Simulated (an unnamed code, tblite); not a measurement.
Cost and result up the ladder for CoCp(CO)2 (C₇H₅CoO₂) (15 atoms). Charge 0, multiplicity 1. Geometry: PBE-D4/def2-SVP.

```xyz
15

Co    0.312   -0.632   -0.081
C    -0.352    0.740    1.311
C    -1.476    0.342    0.491
C    -1.150    0.666   -0.850
C     0.162    1.299   -0.858
C     0.636    1.381    0.482
H    -0.281    0.607    2.398
H    -2.390   -0.149    0.843
H    -1.767    0.470   -1.735
H     0.686    1.658   -1.751
H     1.586    1.812    0.817
C     0.791   -1.875    1.016
O     1.115   -2.708    1.763
C     0.873   -1.510   -1.458
O     1.254   -2.100   -2.387
```

The unnamed code on 4 threads of Arm Neoverse V2 on a shared host; xTB runs through tblite on one thread. Times are rough, summed over both states, and most runs start from the orbitals of an earlier one. PBE0-D4/def2-TZVP serves as the yardstick here, not as an exact answer. The other state is a triplet at its own geometry.

The xTB rows come from tblite. At PBE0-D4/def2-TZVP a singlet of charge 0 lies 0.66 eV below the triplet, each at its own geometry.

Run but left out: HF/STO-3G, PBE-QIDH/def2-TZVP (singlet: restricted singlet, unstable in another Hartree–Fock run and untested here).

xTB has no spin-polarisation term.

```csv
level,functions,triplet − singlet (eV),difference from PBE0-D4/def2-TZVP (eV)
GFN1-xTB,55,1.87,1.21
PBE0-D4/def2-TZVP (with forces),354,0.66,0.00
GFN2-xTB,50,1.95,1.30
PBE-D4/def2-TZVP,354,1.32,0.66
r2SCAN-D4/def2-TZVP,354,0.99,0.33
```

Task: Estimate how long each takes.

Result: PBE-D4/def2-TZVP 21 s; r2SCAN-D4/def2-TZVP 45 s; PBE0-D4/def2-TZVP (with forces) 53 s. On shared hardware such times vary by a factor of up to 3.
